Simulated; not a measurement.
Computed with an electronic-structure code on PBE0-D4/def2-TZVP structures; ΔE is electronic, products minus reactants. CBS: MP2 limit from def2 TZ/QZ plus the TZ coupled-cluster correction, frozen cores. DFT in def2-TZVPP. def2 core potentials past Kr. For In outer-core shells are correlated without core-valence functions, which leaves a few kJ/mol of doubt a bond. Each species was taken in one conformer, which may not be the lowest.

Consider the redistribution: `BCBO` + `C[N](C)[In]([NH2])[Cl]` → `BCBN` + `C[N](C)[In]([OH])[Cl]`.

`BCBO`:

Z-matrix (Å, degrees):
```
C
B 1 1.579
B 1 1.544 2 107.4
H 1 1.099 2 103.3 3 -114.9
H 1 1.093 2 111.8 3 126.0
O 2 1.352 1 122.9 3 -108.9
H 2 1.197 1 121.4 3 70.7
H 3 1.198 1 121.2 2 105.8
H 3 1.197 1 120.3 2 -71.4
H 6 0.962 2 113.6 1 0.1
```

`C[N](C)[In]([NH2])[Cl]`:

Z-matrix (Å, degrees):
```
C
N 1 1.439
H 1 1.101 2 112.0
H 1 1.092 2 111.0 3 120.5
H 1 1.100 2 111.0 3 -119.7
C 2 1.439 1 113.5 3 59.6
In 2 1.995 1 122.8 3 -112.4
H 6 1.101 2 112.3 1 -60.6
H 6 1.100 2 111.1 1 59.2
H 6 1.093 2 111.4 1 178.7
N 7 2.013 2 127.9 1 -177.9
Cl 7 2.334 2 114.2 1 -7.1
H 11 1.011 7 115.8 2 -38.6
H 11 1.011 7 113.7 2 -165.2
```

`BCBN`:

```xyz
11

B     0.350    0.277    1.595
C     0.967    0.029    0.207
B    -0.236   -0.609   -0.610
N    -1.056    0.176   -1.413
H    -0.076    1.357    1.897
H     0.216   -0.622    2.377
H     1.323    0.937   -0.286
H     1.749   -0.736    0.239
H    -0.486   -1.778   -0.534
H    -1.822   -0.200   -1.944
H    -0.932    1.169   -1.528
```

`C[N](C)[In]([OH])[Cl]`:

```xyz
13

C    -0.136    1.522    0.446
N     0.278    0.227   -0.033
C     1.644    0.178   -0.482
In   -0.929   -1.347   -0.056
O    -2.797   -1.247    0.568
Cl   -0.146   -3.389   -0.845
H    -0.043    2.288   -0.338
H    -1.177    1.510    0.774
H     0.478    1.851    1.297
H     1.908   -0.822   -0.834
H     2.343    0.442    0.325
H     1.821    0.880   -1.310
H    -3.244   -2.093    0.490
```

Problem. Is it downhill or uphill in electronic energy at CCSD(T)/CBS, and by how much? (Best estimate.)

Solution. The program gave: Downhill: ΔE = -0.16 eV.

Problem. What do these levels give: PBE0-D4, ωB97X-V, MP2/def2-TZVPP, SCS-MP2/def2-TZVPP, CCSD(T)/def2-TZVPP, SCS-MP2/def2-QZVPP? (Estimate.)

Solution. Computed: PBE0-D4 -0.18, ωB97X-V -0.17, MP2/def2-TZVPP -0.15, SCS-MP2/def2-TZVPP -0.16, CCSD(T)/def2-TZVPP -0.14, SCS-MP2/def2-QZVPP -0.16 eV.

Largest T1 diagnostic among the species: 0.015.

Wall-clock times of runs on species here (10 to 14 atoms): PBE0-D4/def2-TZVPP single point (4 runs), 1.7 to 3 s each on 2 threads, plus one NVIDIA H100 GPU for 2 of the runs; MP2/def2-QZVPP single point (4 runs), 4.3 to 25 s each on 2 threads, plus one NVIDIA H100 GPU for 2 of the runs; PBE0-D4/def2-TZVP relaxation (4 runs), 22 to 85 s each on 2 threads, plus one NVIDIA H100 GPU for 2 of the runs; PBE0-D4/def2-TZVP vibrational analysis (2 runs), 99 s to 2.4 min each on 2 threads. They ran on various AMD EPYC and Arm Neoverse processors. The hosts and some GPUs were shared, and the program was a development build.
